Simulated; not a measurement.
`CC(C)[NH][InH][Cl]` at its PBE0-D4/def2-TZVP geometry, where that method's forces vanish. The species carries charge 0 and has multiplicity 1. In takes the def2 core potential.

```json
{"atom": "C1", "x (Å)": "-1.491", "y (Å)": "1.025", "z (Å)": "0.314"}
{"atom": "C2", "x (Å)": "-0.258", "y (Å)": "0.225", "z (Å)": "0.715"}
{"atom": "C3", "x (Å)": "-0.514", "y (Å)": "-1.263", "z (Å)": "0.592"}
{"atom": "N4", "x (Å)": "0.900", "y (Å)": "0.608", "z (Å)": "-0.065"}
{"atom": "In5", "x (Å)": "1.966", "y (Å)": "-0.427", "z (Å)": "-1.390"}
{"atom": "Cl6", "x (Å)": "3.492", "y (Å)": "1.088", "z (Å)": "-2.326"}
{"atom": "H7", "x (Å)": "-2.345", "y (Å)": "0.784", "z (Å)": "0.953"}
{"atom": "H8", "x (Å)": "-1.761", "y (Å)": "0.809", "z (Å)": "-0.724"}
{"atom": "H9", "x (Å)": "-1.303", "y (Å)": "2.098", "z (Å)": "0.396"}
{"atom": "H10", "x (Å)": "-0.055", "y (Å)": "0.436", "z (Å)": "1.777"}
{"atom": "H11", "x (Å)": "-0.752", "y (Å)": "-1.530", "z (Å)": "-0.444"}
{"atom": "H12", "x (Å)": "0.357", "y (Å)": "-1.844", "z (Å)": "0.908"}
{"atom": "H13", "x (Å)": "-1.360", "y (Å)": "-1.566", "z (Å)": "1.212"}
{"atom": "H14", "x (Å)": "1.098", "y (Å)": "1.597", "z (Å)": "-0.027"}
{"atom": "H15", "x (Å)": "2.026", "y (Å)": "-2.040", "z (Å)": "-1.890"}
```

For each bond, give half the difference of the two atoms' forces along it (eV/Å; positive pushes the atoms apart) under PBE-D4, r2SCAN-D4, B3LYP-D4, ωB97M-V in def2-TZVPP. (Estimate.)

Computed: 
```
   bond  length (Å)  PBE-D4  r2SCAN-D4  B3LYP-D4  ωB97M-V
  C1–C2       1.523    0.02       0.08      0.14     0.09
  C1–H7       1.094    0.10      -0.03     -0.07    -0.08
  C1–H8       1.094    0.11      -0.03     -0.06    -0.06
  C1–H9       1.093    0.09      -0.04     -0.08    -0.06
  C2–C3       1.515   -0.01       0.06      0.14     0.12
  C2–N4       1.447    0.02       0.14      0.13     0.23
 C2–H10       1.102    0.12      -0.06     -0.15    -0.20
 C3–H11       1.096    0.11      -0.02     -0.07    -0.06
 C3–H12       1.094    0.09      -0.03     -0.08    -0.07
 C3–H13       1.091    0.09      -0.04     -0.09    -0.07
 N4–In5       1.991    0.14       0.05      0.15    -0.05
 N4–H14       1.010    0.19      -0.01     -0.12    -0.06
In5–Cl6       2.346    0.18       0.07      0.22     0.00
In5–H15       1.690   -0.09      -0.13     -0.12    -0.09
```

B3LYP here is the variant with VWN-RPA as its local correlation; programs differ in this.

Wall-clock times of runs on this molecule (15 atoms): r2SCAN-D4/def2-TZVPP single point, 6 s; PBE0-D4/def2-TZVPP single point, 7.5 s; PBE-D4/def2-TZVPP single point, 8.5 s; B3LYP-D4/def2-TZVPP single point, 9 s; wB97M-V/def2-TZVPP single point, 17 s; PBE0-D4/def2-TZVP relaxation, 48 s. They ran on one NVIDIA H100 GPU, with 2 threads of AMD EPYC 7R13. The hosts and some GPUs were shared, so the times are rough. The program was a development build.
